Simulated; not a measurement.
Reactions of `[CH3][Mg][O][SiH3]`.

Program: an electronic-structure code. Geometries: PBE0-D4/def2-TZVP. ΔE: electronic, gas phase. CCSD(T)/CBS is the MP2 limit (def2-TZVPP, def2-QZVPP) plus CCSD(T) − MP2 in def2-TZVPP, frozen cores. This one scheme is used for every species. Functionals use def2-TZVPP. Elements past krypton have def2 core potentials. For Ge, Hf, Mg outer-core shells are correlated without core-valence functions, which leaves a few kJ/mol of doubt a bond. Scalar relativity is left out up to krypton. Each species was taken in one conformer, which may not be the lowest.

```json
{"reaction": "`[CH3][Mg][O][SiH3]` + `[OH][Hf]([Cl])([Cl])[Cl]` → `[SiH3][O][Hf]([Cl])([Cl])[Cl]` + `[CH3][Mg][OH]`", "PBE0-D4 (kJ/mol)": "13", "r2SCAN-D4 (kJ/mol)": "13", "PBE-D4 (kJ/mol)": "12", "HF/CBS(def2) (kJ/mol)": "14"}
{"reaction": "`[CH3][Mg][O][SiH3]` + `CC1(S)C=N1` → `[SiH3][O][Mg][SH]` + `CC1(C)C=N1`", "PBE0-D4 (kJ/mol)": "-151", "r2SCAN-D4 (kJ/mol)": "-152", "PBE-D4 (kJ/mol)": "-140", "HF/CBS(def2) (kJ/mol)": "-177"}
{"reaction": "`[CH3][Mg][O][SiH3]` + `FBF` → `[CH3][MgH]` + `FB(F)O[SiH3]`", "PBE0-D4 (kJ/mol)": "25", "r2SCAN-D4 (kJ/mol)": "30", "PBE-D4 (kJ/mol)": "29", "HF/CBS(def2) (kJ/mol)": "24"}
{"reaction": "`[CH3][Mg][O][SiH3]` + `N=C(N)[SiH3]` → `[CH3][Mg][NH2]` + `N=C([SiH3])O[SiH3]`", "PBE0-D4 (kJ/mol)": "101", "r2SCAN-D4 (kJ/mol)": "103", "PBE-D4 (kJ/mol)": "96", "HF/CBS(def2) (kJ/mol)": "113"}
{"reaction": "`[CH3][Mg][O][SiH3]` + HCl → `[SiH3][O][Mg][Cl]` + CH₄", "PBE0-D4 (kJ/mol)": "-211", "r2SCAN-D4 (kJ/mol)": "-219", "PBE-D4 (kJ/mol)": "-202", "HF/CBS(def2) (kJ/mol)": "-243"}
{"reaction": "`[CH3][Mg][O][SiH3]` + `NC(O)O` → `NC(O)O[SiH3]` + `[CH3][Mg][OH]`", "PBE0-D4 (kJ/mol)": "41", "r2SCAN-D4 (kJ/mol)": "40", "PBE-D4 (kJ/mol)": "39", "HF/CBS(def2) (kJ/mol)": "47"}
{"reaction": "`[CH3][Mg][O][SiH3]` + `[CH3][GeH]([Cl])[Cl]` → `[CH3][Ge]([SiH3])([Cl])[Cl]` + `[CH3][Mg][OH]`", "PBE0-D4 (kJ/mol)": "87", "r2SCAN-D4 (kJ/mol)": "97", "PBE-D4 (kJ/mol)": "78", "HF/CBS(def2) (kJ/mol)": "135"}
{"reaction": "`[CH3][Mg][O][SiH3]` + NH₃ → `[NH2][Mg][O][SiH3]` + CH₄", "PBE0-D4 (kJ/mol)": "-66", "r2SCAN-D4 (kJ/mol)": "-73", "PBE-D4 (kJ/mol)": "-63", "HF/CBS(def2) (kJ/mol)": "-79"}
{"reaction": "`[CH3][Mg][O][SiH3]` + H–F → `[F][Mg][O][SiH3]` + CH₄", "PBE0-D4 (kJ/mol)": "-184", "r2SCAN-D4 (kJ/mol)": "-197", "PBE-D4 (kJ/mol)": "-183", "HF/CBS(def2) (kJ/mol)": "-213"}
{"reaction": "`[CH3][Mg][O][SiH3]` + `S[SiH2][GeH3]` → `CS[SiH2][GeH3]` + `[MgH][O][SiH3]`", "PBE0-D4 (kJ/mol)": "38", "r2SCAN-D4 (kJ/mol)": "42", "PBE-D4 (kJ/mol)": "39", "HF/CBS(def2) (kJ/mol)": "37"}
```

(1) Give the CCSD(T)/CBS values in the same order. (An estimate is asked.)

Largest T1 diagnostic: 0.014, for `N=C([SiH3])O[SiH3]`.

Results:

(1) The program gave: 13, -151, 45, 103, -210, 43, 103, -68, -186, 48 kJ/mol.

Wall times of runs on species here (2 to 12 atoms): PBE-D4/def2-TZVPP single point (27 runs), 0.2 to 6 s each on 2 to 4 threads, plus one NVIDIA H100 GPU for 2 of the runs; PBE0-D4/def2-TZVPP single point (27 runs), 0.15 to 8.5 s each on 2 to 4 threads, plus one NVIDIA H100 GPU for 2 of the runs; CCSD(T)/def2-QZVPP single point (6 runs), 0.75 to 46 s each on 2 to 4 threads; MP2/def2-QZVPP single point (21 runs), 3.4 to 52 s each on 2 to 4 threads, plus one NVIDIA H100 GPU for 2 of the runs; CCSD(T)/def2-TZVPP single point (27 runs), 0.25 s to 3.4 min each on 2 to 4 threads, plus one NVIDIA H100 GPU for 2 of the runs; PBE0-D4/def2-TZVP vibrational analysis (23 runs), 1.2 s to 4.4 min each on 2 to 4 threads, plus one NVIDIA H100 GPU for 2 of the runs. They ran on various AMD EPYC, Arm Neoverse and Intel Xeon processors (where recorded). Some hosts and some GPUs were shared, and the program was a development build.
